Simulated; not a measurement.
## Nudged elastic band run: FH7N2Si

Input:

```yaml
crystal:
  periodic: [false, false, false]
  atoms:
    - { symbol: Si, position_ang: [-0.160462, -0.940221, -0.021439] }
    - { symbol: "N", position_ang: [1.074513, 0.114452, -0.737603] }
    - { symbol: H, position_ang: [-0.652834, -2.039252, -0.898595] }
    - { symbol: H, position_ang: [0.571955, -1.549583, 1.124667] }
    - { symbol: "N", position_ang: [-1.48628, 0.105405, 0.271919] }
    - { symbol: H, position_ang: [0.899202, 1.411285, 0.362528] }
    - { symbol: F, position_ang: [0.580389, 1.953326, 1.105668] }
    - { symbol: H, position_ang: [2.02737, -0.241133, -0.719153] }
    - { symbol: H, position_ang: [0.866793, 0.466038, -1.669591] }
    - { symbol: H, position_ang: [-1.288399, 0.952353, 0.797332] }
    - { symbol: H, position_ang: [-2.432245, -0.232771, 0.384366] }
basis:
  gaussian: { orbitals: "6-31G*" }
hamiltonian:
  xc: b3lyp
neb:
  order_check: false
  images: 7
  f_tol: 0.05
  max_iterations: 60
  final_atoms:
    - { symbol: Si, position_ang: [-0.32302397, -0.90449836, 1.09242211] }
    - { symbol: "N", position_ang: [1.59323313, 1.10681709, -1.51953729] }
    - { symbol: H, position_ang: [0.16948819, -1.95217031, 0.17004772] }
    - { symbol: H, position_ang: [-0.79744263, -1.42956593, 2.39266369] }
    - { symbol: "N", position_ang: [-1.6457131, -0.11793255, 0.34328633] }
    - { symbol: H, position_ang: [1.67565787, 0.94909071, -0.51627501] }
    - { symbol: F, position_ang: [0.94978203, 0.04884872, 1.43463426] }
    - { symbol: H, position_ang: [1.61167452, 0.18921108, -1.96192453] }
    - { symbol: H, position_ang: [0.66223729, 1.48967344, -1.67584184] }
    - { symbol: H, position_ang: [-2.27216288, 0.47445065, 0.87426115] }
    - { symbol: H, position_ang: [-1.62372845, 0.14597447, -0.63363759] }
  initial_path:
    images:
      - { positions_ang: [[-0.160462, -0.940221, -0.021439], [1.074513, 0.114452, -0.737603], [-0.652834, -2.039252, -0.898595], [0.571955, -1.549583, 1.124667], [-1.48628, 0.105405, 0.271919], [0.899202, 1.411285, 0.362528], [0.580389, 1.953326, 1.105668], [2.02737, -0.241133, -0.719153], [0.866793, 0.466038, -1.669591], [-1.288399, 0.952353, 0.797332], [-2.432245, -0.232771, 0.384366]] }
      - { positions_ang: [[-0.15888502, -0.86725802, 0.06880868], [1.11967122, 0.15646645, -0.78915291], [-0.60245612, -1.96462276, -0.82597936], [0.55881824, -1.47640784, 1.21261996], [-1.52550262, 0.12752856, 0.27936185], [0.96831914, 1.33014301, 0.30152609], [0.57823721, 1.72223321, 1.11947721], [2.05067633, -0.23346519, -0.80946455], [0.87491256, 0.50680065, -1.70673737], [-1.41800858, 0.951998, 0.83401247], [-2.44578036, -0.25351707, 0.31562693]] }
      - { positions_ang: [[-0.15730803, -0.79429505, 0.15905635], [1.16482944, 0.1984809, -0.84070281], [-0.55207825, -1.88999351, -0.75336371], [0.54568148, -1.40323267, 1.30057293], [-1.56472523, 0.14965213, 0.28680469], [1.03743627, 1.24900102, 0.24052417], [0.57608542, 1.49114041, 1.13328642], [2.07398266, -0.22579739, -0.8997761], [0.88303212, 0.54756331, -1.74388373], [-1.54761817, 0.951643, 0.87069293], [-2.45931572, -0.27426314, 0.24688787]] }
      - { positions_ang: [[-0.15573105, -0.72133207, 0.24930403], [1.20998767, 0.24049534, -0.89225272], [-0.50170037, -1.81536427, -0.68074807], [0.53254473, -1.33005751, 1.38852589], [-1.60394785, 0.17177569, 0.29424754], [1.10655341, 1.16785903, 0.17952226], [0.57393363, 1.26004762, 1.14709563], [2.09728899, -0.21812958, -0.99008766], [0.89115169, 0.58832596, -1.7810301], [-1.67722775, 0.951288, 0.9073734], [-2.47285108, -0.29500921, 0.1781488]] }
      - { positions_ang: [[-0.15415407, -0.64836909, 0.33955171], [1.25514589, 0.28250979, -0.94380263], [-0.4513225, -1.74073502, -0.60813242], [0.51940797, -1.25688234, 1.47647886], [-1.64317046, 0.19389925, 0.30169038], [1.17567055, 1.08671704, 0.11852034], [0.57178184, 1.02895482, 1.16090484], [2.12059531, -0.21046178, -1.08039921], [0.89927125, 0.62908861, -1.81817647], [-1.80683734, 0.950933, 0.94405386], [-2.48638644, -0.31575528, 0.10940974]] }
      - { positions_ang: [[-0.19637155, -0.71240141, 0.52776931], [1.3396677, 0.48858661, -1.08773629], [-0.29611982, -1.79359385, -0.41358739], [0.19019532, -1.30005324, 1.70552507], [-1.64380612, 0.1159413, 0.31208937], [1.30066738, 1.05231046, -0.04017849], [0.66628189, 0.7839283, 1.22933719], [1.99336511, -0.11054356, -1.30078054], [0.84001276, 0.84423482, -1.78259281], [-1.92316872, 0.83181241, 0.92660568], [-2.27072194, -0.20032284, -0.07635209]] }
      - { positions_ang: [[-0.23858902, -0.77643372, 0.71598691], [1.42418951, 0.69466344, -1.23166996], [-0.14091715, -1.84645267, -0.21904235], [-0.13901733, -1.34322414, 1.93457128], [-1.64444178, 0.03798335, 0.32248835], [1.42566421, 1.01790388, -0.19887733], [0.76078193, 0.53890177, 1.29776955], [1.86613491, -0.01062535, -1.52116187], [0.78075427, 1.05938102, -1.74700915], [-2.03950011, 0.71269183, 0.90915751], [-2.05505744, -0.08489041, -0.26211393]] }
      - { positions_ang: [[-0.2808065, -0.84046604, 0.90420451], [1.50871132, 0.90074026, -1.37560362], [0.01428552, -1.89931149, -0.02449732], [-0.46822998, -1.38639504, 2.16361748], [-1.64507744, -0.0399746, 0.33288734], [1.55066104, 0.98349729, -0.35757617], [0.85528198, 0.29387525, 1.3662019], [1.73890471, 0.08929287, -1.7415432], [0.72149578, 1.27452723, -1.7114255], [-2.15583149, 0.59357124, 0.89170933], [-1.83939295, 0.03054203, -0.44787576]] }
      - { positions_ang: [[-0.32302397, -0.90449836, 1.09242211], [1.59323313, 1.10681709, -1.51953729], [0.16948819, -1.95217031, 0.17004772], [-0.79744263, -1.42956593, 2.39266369], [-1.6457131, -0.11793255, 0.34328633], [1.67565787, 0.94909071, -0.51627501], [0.94978203, 0.04884872, 1.43463426], [1.61167452, 0.18921108, -1.96192453], [0.66223729, 1.48967344, -1.67584184], [-2.27216288, 0.47445065, 0.87426115], [-1.62372845, 0.14597447, -0.63363759]] }
```

Launched with:

```bash
$ dft run input.yaml --threads 2 --pin off --max-ram 3072MiB --backend cpu --events-out ev --progress --plain --runs-dir out
```

Output, in part (warnings, iteration lines, the closing report on the highest movable image, with atoms numbered from 0):

```
NEB end point (image 0): max|allowed force component| = 1.147e-2 eV/Å (the criterion of neb.relax_end_points is 1.000e-2)
NEB end point (image 8): max|allowed force component| = 1.562e-2 eV/Å (the criterion of neb.relax_end_points is 1.000e-2)
NEB iter   1: max|band force component| = 2.910e1 eV/Å  barrier→ = 5.1755 eV  barrier← = 5.9905 eV  Δτ_max = 0.1988 Å  (214 SCF iters)
NEB iter   2: max|band force component| = 3.063e0 eV/Å  barrier→ = 0.7409 eV  barrier← = 1.5559 eV  Δτ_max = 0.2000 Å  (191 SCF iters)
NEB iter   3: max|band force component| = 2.385e0 eV/Å  barrier→ = 0.6790 eV  barrier← = 1.4940 eV  Δτ_max = 0.2000 Å  (185 SCF iters)
NEB iter   4: max|band force component| = 5.162e0 eV/Å  barrier→ = 0.7867 eV  barrier← = 1.6017 eV  Δτ_max = 0.0997 Å  (186 SCF iters)
NEB iter   5: max|band force component| = 2.137e0 eV/Å  barrier→ = 0.7093 eV  barrier← = 1.5243 eV  Δτ_max = 0.1987 Å  (178 SCF iters)
NEB iter   6: max|band force component| = 1.146e0 eV/Å  barrier→ = 0.3888 eV  barrier← = 1.2038 eV  Δτ_max = 0.1249 Å  (183 SCF iters)
NEB iter   7: max|band force component| = 9.297e-1 eV/Å  barrier→ = 0.4129 eV  barrier← = 1.2279 eV  Δτ_max = 0.1892 Å  (173 SCF iters)
NEB iter   8: max|band force component| = 7.854e-1 eV/Å  barrier→ = 0.4155 eV  barrier← = 1.2305 eV  Δτ_max = 0.1983 Å  (171 SCF iters)
NEB iter   9: max|band force component| = 1.548e0 eV/Å  barrier→ = 0.3989 eV  barrier← = 1.2139 eV  Δτ_max = 0.0990 Å  (179 SCF iters)
NEB iter  10: max|band force component| = 4.639e-1 eV/Å  barrier→ = 0.3480 eV  barrier← = 1.1630 eV  CI = image 2  Δτ_max = 0.1998 Å  (167 SCF iters)
NEB iter  11: max|band force component| = 4.839e-1 eV/Å  barrier→ = 0.3413 eV  barrier← = 1.1563 eV  CI = image 2  Δτ_max = 0.2000 Å  (174 SCF iters)
NEB iter  12: max|band force component| = 8.282e-1 eV/Å  barrier→ = 0.3156 eV  barrier← = 1.1306 eV  CI = image 2  Δτ_max = 0.1031 Å  (183 SCF iters)
NEB iter  13: max|band force component| = 9.535e-1 eV/Å  barrier→ = 0.3211 eV  barrier← = 1.1360 eV  CI = image 2  Δτ_max = 0.0503 Å  (173 SCF iters)
NEB iter  14: max|band force component| = 7.678e-1 eV/Å  barrier→ = 0.3531 eV  barrier← = 1.1681 eV  CI = image 2  Δτ_max = 0.1006 Å  (161 SCF iters)
NEB iter  15: max|band force component| = 4.221e-1 eV/Å  barrier→ = 0.4254 eV  barrier← = 1.2404 eV  CI = image 2  Δτ_max = 0.2000 Å  (173 SCF iters)
NEB iter  16: max|band force component| = 5.814e0 eV/Å  barrier→ = 0.4721 eV  barrier← = 1.2870 eV  CI = image 2  Δτ_max = 0.1011 Å  (182 SCF iters)
NEB iter  17: max|band force component| = 3.050e-1 eV/Å  barrier→ = 0.4562 eV  barrier← = 1.2712 eV  CI = image 2  Δτ_max = 0.2000 Å  (170 SCF iters)
NEB iter  18: max|band force component| = 3.625e-1 eV/Å  barrier→ = 0.4528 eV  barrier← = 1.2677 eV  CI = image 2  Δτ_max = 0.1001 Å  (173 SCF iters)
NEB iter  19: max|band force component| = 2.685e-1 eV/Å  barrier→ = 0.4506 eV  barrier← = 1.2656 eV  CI = image 2  Δτ_max = 0.1013 Å  (168 SCF iters)
NEB iter  20: max|band force component| = 2.947e-1 eV/Å  barrier→ = 0.4491 eV  barrier← = 1.2641 eV  CI = image 2  Δτ_max = 0.0501 Å  (166 SCF iters)
NEB iter  21: max|band force component| = 1.496e-1 eV/Å  barrier→ = 0.4480 eV  barrier← = 1.2630 eV  CI = image 2  Δτ_max = 0.0502 Å  (164 SCF iters)
NEB iter  22: max|band force component| = 1.029e-1 eV/Å  barrier→ = 0.4479 eV  barrier← = 1.2629 eV  CI = image 2  Δτ_max = 0.0500 Å  (155 SCF iters)
NEB iter  23: max|band force component| = 7.675e-2 eV/Å  barrier→ = 0.4478 eV  barrier← = 1.2628 eV  CI = image 2  Δτ_max = 0.0499 Å  (162 SCF iters)
NEB iter  24: max|band force component| = 7.798e-2 eV/Å  barrier→ = 0.4478 eV  barrier← = 1.2628 eV  CI = image 2  Δτ_max = 0.0499 Å  (160 SCF iters)
NEB iter  25: max|band force component| = 7.935e-2 eV/Å  barrier→ = 0.4478 eV  barrier← = 1.2628 eV  CI = image 2  Δτ_max = 0.0501 Å  (154 SCF iters)
NEB iter  26: max|band force component| = 8.280e-2 eV/Å  barrier→ = 0.4478 eV  barrier← = 1.2628 eV  CI = image 2  Δτ_max = 0.0497 Å  (155 SCF iters)
NEB iter  27: max|band force component| = 7.529e-2 eV/Å  barrier→ = 0.4478 eV  barrier← = 1.2628 eV  CI = image 2  Δτ_max = 0.0500 Å  (153 SCF iters)
NEB iter  28: max|band force component| = 6.451e-2 eV/Å  barrier→ = 0.4478 eV  barrier← = 1.2628 eV  CI = image 2  Δτ_max = 0.0502 Å  (151 SCF iters)
NEB iter  29: max|band force component| = 4.658e-2 eV/Å  barrier→ = 0.4478 eV  barrier← = 1.2628 eV  CI = image 2  Δτ_max = 0.0000 Å  (321 SCF iters)
Total energy: -13689.49560480 eV, -503.0796844031 hartree
Atom 0 at    -0.099704    -0.645665     0.234685 Å, force     0.000095     0.000129     0.000105 eV/Å
Atom 1 at     1.158319     0.248178    -0.822060 Å, force     0.000014     0.000142    -0.000507 eV/Å
Atom 2 at    -0.488738    -1.794583    -0.655742 Å, force     0.000017    -0.000014    -0.000094 eV/Å
Atom 3 at     0.645917    -1.281620     1.344648 Å, force     0.000050     0.000013     0.000119 eV/Å
Atom 4 at    -1.596513     0.175065     0.329312 Å, force    -0.000651    -0.000826    -0.000368 eV/Å
Atom 5 at     1.095948     1.072023     0.087419 Å, force    -0.000016     0.000284     0.000441 eV/Å
Atom 6 at     0.574540     1.211787     1.161268 Å, force     0.000025     0.000079    -0.000071 eV/Å
Atom 7 at     2.057892    -0.219588    -0.922891 Å, force    -0.000015    -0.000102     0.000171 eV/Å
Atom 8 at     0.816296     0.524971    -1.740475 Å, force     0.000079    -0.000153    -0.000067 eV/Å
Atom 9 at    -1.703184     0.977384     0.933722 Å, force     0.000589     0.000012     0.000144 eV/Å
Atom 10 at    -2.460770    -0.268053     0.050212 Å, force    -0.000188     0.000435     0.000126 eV/Å
Dipole moment:     0.071791    -0.079601    -0.576026 e Å
```

The run converged. Beside the main top the profile has a ripple of under 15 meV (maxima at images 2, 6), which may be a very shallow well or noise. A vibrational analysis at the climbing image gives one clearly imaginary mode, 632i cm⁻¹: a first-order saddle point. The orbitals stay closed-shell, which can raise the energy where a bond breaks towards radicals; this wasn't checked here.

Final band (atoms are numbered from 1 in the order of the input):

```tsv
image	path coordinate (Å)	energy (eV)	Si1–N2 (Å)	H6–F7 (Å)	Si1–F7 (Å)
0	0.00	0.00	1.77	0.97	3.19
1	0.70	0.08	1.79	0.98	2.82
2	1.40	0.45	1.87	1.20	2.18
3	2.96	-0.37	2.19	2.19	1.67
4	4.51	-0.74	2.84	2.40	1.63
5	6.08	-0.81	3.65	2.21	1.63
6	7.65	-0.79	4.22	2.25	1.63
7	9.23	-0.80	4.07	2.25	1.63
8	10.80	-0.81	3.81	2.27	1.63
```

Time of the run: 4.6 min on 2 threads of Arm Neoverse V2, on a shared host, peak memory 0.17 GiB.
